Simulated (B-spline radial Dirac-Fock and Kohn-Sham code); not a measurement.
# Pu⁷⁵⁺: scattering cross sections and density moments

System: Pu⁷⁵⁺, configuration 1s2 2s2 2p6 3s2 3p6 3d1.

These are calculated numbers from a B-spline atomic structure program; the model is configuration-average Dirac-Fock orbitals.

```
Sum of ⟨r⟩                          : 1.652 bohr
Sum of ⟨r²⟩                         : 0.2170 bohr²
Sum of ⟨1/r⟩                        : 578.47 per bohr
Langevin diamagnetic susceptibility : -0.172 × 10⁻⁶ cm³/mol
Lamb shielding (α²/3)Σ⟨1/r⟩         : 10270 ppm
```

Coherent scattering is the Thomson cross section weighted by f₀², without anomalous dispersion; incoherent scattering is Klein-Nishina weighted by S. The Lamb formula is the non-relativistic shielding expression. Electron correlation is left out. A dash stands where the photon energy is too low for the approximation behind that column; near and below the binding energies the other columns are rough too.

| hν (keV) | coherent (b) | incoherent (b) | incoherent per electron (b) |
| --- | --- | --- | --- |
| 2 | 239.6 | – | – |
| 10 | 227.6 | – | – |
| 17.4793 | 205.3 | – | – |
| 30 | 159.5 | – | – |
| 100 | 44.93 | 5.165 | 0.272 |
| 200 | 15.88 | 5.739 | 0.302 |
| 500 | 3.356 | 4.934 | 0.260 |
| 1000 | 0.9269 | 3.831 | 0.202 |

Incoherent scattering overtakes coherent scattering between 200 and 500 keV.
